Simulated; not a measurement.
Reactions of `BB(C)CCl`.

Calculated with an electronic-structure code (gas phase, PBE0-D4/def2-TZVP geometries, no zero-point term in ΔE). CCSD(T)/CBS is the MP2 limit (def2-TZVPP, def2-QZVPP) plus CCSD(T) − MP2 in def2-TZVPP, frozen cores. This one scheme is used for every species. def2 core potentials past Kr. For Sn outer-core shells are correlated without core-valence functions, which leaves a few kJ/mol of doubt a bond. Each species was taken in one conformer, which may not be the lowest.

**Question.** Order these by ΔE at CCSD(T)/CBS, lowest first. (Best estimate.)
A. `BB(C)CCl` + SiH₄ → `BB(C)C[SiH3]` + HCl
B. `BB(C)CCl` + `[CH3][SnH3]` → `[CH3][SnH2][CH2]Cl` + `BBC`
C. `BB(C)CCl` + `C#C` → `C#CB(C)CCl` + BH₃
D. `BB(C)CCl` + `FC[SiH2]S` → `CB(F)CCl` + `BC[SiH2]S`
E. `BB(C)CCl` + `CC` → `BB(C)CC` + `CCl`
F. `BB(C)CCl` + `CC(N)F` → `CB(N)CCl` + `BC(C)F`

**Answer.** D (-292.2 kJ/mol), F (-161.7 kJ/mol), A (-73.2 kJ/mol), C (-58.4 kJ/mol), E (+11.7 kJ/mol), B (+26.1 kJ/mol).

Largest T1 diagnostic: 0.013, for `C#C`.

Wall-clock times of runs on species here: CCSD(T)/def2-TZVPP single point (19 runs), 0.25 s to 16 min each. They ran on 2 to 4 threads of various AMD EPYC, Arm Neoverse and Intel Xeon processors (where recorded). Some shared hosts; development build.
